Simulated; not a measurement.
All-electron atom: the fermium ion Fm97+ in [He] 2s1.

Method: Dirac Kohn-Sham, exchange-only PBE, spin-unpolarised, spherical densities, finite nucleus; Fermi nuclear charge, rms radius 5.89 fm (estimated from 0.836 A^(1/3) + 0.57 fm); computed with a radial shooting solver on a logarithmic mesh with Libxc functionals.

Energy parts (hartree):
part                   energy
total             -13256.7297
kinetic            19239.7188
electron-nucleus  -32629.5251
Hartree              228.5124
exchange             -95.4357

Orbitals (lengths in bohr, moments of r in powers of bohr; r(max) is where P^2 peaks):
orbital  occ.  eigenvalue (hartree)    r(max)      <r>  small-component weight
1s1/2       2             -5785.132  0.006905  0.01195                1.56e-01
2s1/2       1             -1483.198   0.04151  0.04765                3.99e-02

The highest occupied level is 2s1/2 at -40360 eV. The electron density at the nucleus is 1.049e+07 e/bohr^3. Summed over all electrons, <r^2> = 0.003162 bohr^2, which gives a Langevin (diamagnetic) susceptibility term of -0.0025 x 10^-6 cm^3/mol. For comparison, the ionisation energy in NIST's Atomic Spectra Database is 40482 eV (theoretical). In exact Kohn-Sham theory the highest level is minus the ionisation energy, but local and semilocal functionals leave it too shallow, through self-interaction and a potential that decays too fast; potentials with the right tail come closer. The density falls to 0.001 e/bohr^3 at r = 0.20 bohr.

Beside tabulated values, note that spin-unpolarised runs miss the spin-polarisation part of the exchange energy of open shells.

Timing: the calculation behind this took 0.02 s (wall time) on one thread (processor not recorded).
